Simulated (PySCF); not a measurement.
The aim was a calculation of CH$_{7}$ClSi$_{2}$, singlet, geometry from GFN2-xTB with HF/6-31G, IEF-PCM(water) run with PySCF.

PySCF was given this input:
```python
from pyscf import gto, scf, solvent

mol = gto.Mole()
mol.atom = '''
    Si   -2.13817092   -0.17200780   -0.17448338
    C    -0.52500369   -1.10104477   -0.58321748
    Si    1.00365869   -0.60149316    0.42052471
    Cl    1.45751809    1.32582424    0.02739657
    H    -1.97520985    1.25933847   -0.42278547
    H    -2.47976387   -0.40452065    1.23086803
    H    -3.20726069   -0.69714796   -1.02924080
    H    -0.31151928   -0.96976668   -1.64523740
    H    -0.69402488   -2.16854412   -0.44149243
    H     0.75696625   -0.71744811    1.85616039
    H     2.16619837   -1.40564084    0.04071226
'''
mol.basis = '6-31g'
mol.verbose = 4
mol.build()

mf = scf.RHF(mol)
mf = mf.PCM()
mf.with_solvent.method = 'IEF-PCM'
mf.with_solvent.eps = 1.78
mf.kernel()
```

What the program printed (banner, timings and long lists left out):

```
PySCF version 2.14.0

[INPUT] verbose = 4
[INPUT] num. atoms = 11
[INPUT] num. electrons = 58
[INPUT] charge = 0
[INPUT] spin (= nelec alpha-beta = 2S) = 0
[INPUT] symmetry False subgroup None
[INPUT] Mole.unit = angstrom
[INPUT] Symbol           X                Y                Z      unit          X                Y                Z       unit  Magmom
[INPUT]  1 Si    -2.138170920000  -0.172007800000  -0.174483380000 AA   -4.040557446309  -0.325047633289  -0.329725801488 Bohr   0.0
[INPUT]  2 C     -0.525003690000  -1.101044770000  -0.583217480000 AA   -0.992113188486  -2.080673066185  -1.102121308259 Bohr   0.0
[INPUT]  3 Si     1.003658690000  -0.601493160000   0.420524710000 AA    1.896640046640  -1.136657338199   0.794676530512 Bohr   0.0
[INPUT]  4 Cl     1.457518090000   1.325824240000   0.027396570000 AA    2.754310011699   2.505444702910   0.051772014052 Bohr   0.0
[INPUT]  5 H     -1.975209850000   1.259338470000  -0.422785470000 AA   -3.732605655043   2.379804806429  -0.798948747746 Bohr   0.0
[INPUT]  6 H     -2.479763870000  -0.404520650000   1.230868030000 AA   -4.686074567892  -0.764433240231   2.326003472183 Bohr   0.0
[INPUT]  7 H     -3.207260690000  -0.697147960000  -1.029240800000 AA   -6.060844314184  -1.317418712699  -1.944983228228 Bohr   0.0
[INPUT]  8 H     -0.311519280000  -0.969766680000  -1.645237400000 AA   -0.588686121722  -1.832593429929  -3.109048095891 Bohr   0.0
[INPUT]  9 H     -0.694024880000  -2.168544120000  -0.441492430000 AA   -1.311516946834  -4.097954475836  -0.834299778769 Bohr   0.0
[INPUT] 10 H      0.756966250000  -0.717448110000   1.856160390000 AA    1.430458898039  -1.355780436487   3.507634780366 Bohr   0.0
[INPUT] 11 H      2.166198370000  -1.405640840000   0.040712260000 AA    4.093521650779  -2.656276217104   0.076935021312 Bohr   0.0

nuclear repulsion = 269.987857830692
number of shells = 40
number of NR pGTOs = 188
number of NR cGTOs = 62
basis = 6-31g
ecp = {}

******** <class 'pyscf.solvent._attach_solvent.PCMRHF'> ********
method = PCMRHF
initial guess = minao
damping factor = 0
level_shift factor = 0
DIIS = <class 'pyscf.scf.diis.CDIIS'>
diis_start_cycle = 1
diis_space = 8
diis_damp = 0
SCF conv_tol = 1e-09
SCF conv_tol_grad = None
SCF max_cycles = 50
direct_scf = True
direct_scf_tol = 1e-13
******** <class 'pyscf.solvent.pcm.PCM'> (In testing) ********

WARN: PCM is an experimental feature. It is still in testing.
Features and APIs may be changed in the future.

lebedev_order = 29 (302 grids per sphere)
eps = 1.78
frozen = False
Set gradient conv threshold to 3.16228e-05
Initial guess from minao.
PCM E_diel = -0.000153442282985747
Solvent Energy = -0.000153442282985747
init E= -1079.36629787348
  HOMO = -0.304774489127279  LUMO = 0.0894647403282267  gap/eV = 10.72780
PCM E_diel = -0.00314102381880034
Solvent Energy = -0.00314102381880034
cycle= 1 E= -1079.12752247319  delta_E= 0.239  |g|= 0.278  |ddm|= 2.65
  HOMO = -0.428800246203098  LUMO = 0.110511308334868  gap/eV = 14.67541
PCM E_diel = -0.00191801091656562
Solvent Energy = -0.00191801091656562
cycle= 2 E= -1079.16373521879  delta_E= -0.0362  |g|= 0.0729  |ddm|= 0.699
  HOMO = -0.423143095647102  LUMO = 0.127369465687726  gap/eV = 14.98021
PCM E_diel = -0.00214146999245524
Solvent Energy = -0.00214146999245524
cycle= 3 E= -1079.16590850827  delta_E= -0.00217  |g|= 0.0206  |ddm|= 0.15
  HOMO = -0.424278355437854  LUMO = 0.128374771627662  gap/eV = 15.03846
PCM E_diel = -0.0020992917258853
Solvent Energy = -0.0020992917258853
cycle= 4 E= -1079.16611624332  delta_E= -0.000208  |g|= 0.00405  |ddm|= 0.0546
  HOMO = -0.424667901423903  LUMO = 0.127943558457681  gap/eV = 15.03732
PCM E_diel = -0.00210542979537095
Solvent Energy = -0.00210542979537095
cycle= 5 E= -1079.16612297576  delta_E= -6.73e-06  |g|= 0.00103  |ddm|= 0.00945
  HOMO = -0.425023267150807  LUMO = 0.127853820414388  gap/eV = 15.04455
PCM E_diel = -0.00210545512029868
Solvent Energy = -0.00210545512029868
cycle= 6 E= -1079.16612347974  delta_E= -5.04e-07  |g|= 0.000287  |ddm|= 0.00249
  HOMO = -0.424962749889161  LUMO = 0.127898525378693  gap/eV = 15.04412
PCM E_diel = -0.00210522613917565
Solvent Energy = -0.00210522613917565
cycle= 7 E= -1079.1661235297  delta_E= -5e-08  |g|= 6.61e-05  |ddm|= 0.000781
  HOMO = -0.424968586216757  LUMO = 0.127901071736342  gap/eV = 15.04435
PCM E_diel = -0.00210498659199363
Solvent Energy = -0.00210498659199363
cycle= 8 E= -1079.16612353386  delta_E= -4.16e-09  |g|= 1e-05  |ddm|= 0.00026
  HOMO = -0.424968218974026  LUMO = 0.12790160136456  gap/eV = 15.04435
PCM E_diel = -0.00210493938644978
Solvent Energy = -0.00210493938644978
cycle= 9 E= -1079.16612353395  delta_E= -8.91e-11  |g|= 1.75e-06  |ddm|= 3.52e-05
  HOMO = -0.424968106648854  LUMO = 0.127901631275595  gap/eV = 15.04435
PCM E_diel = -0.00210493753023072
Solvent Energy = -0.00210493753023072
Extra cycle  E= -1079.16612353395  delta_E= -1.82e-12  |g|= 6.93e-07  |ddm|= 4.1e-06
converged SCF energy = -1079.16612353395
```

Question: What went wrong, and how is it mended?

Answer: The optical dielectric constant of water was typed for the static one. The run ends without an error, but with the wrong result: -1079.16612 Eh against -1079.17019 Eh for the correct input (2.55 kcal/mol). Mend: 78.3553.
```diff
 mf.with_solvent.method = 'IEF-PCM'
-mf.with_solvent.eps = 1.78
+mf.with_solvent.eps = 78.3553
 mf.kernel()
```
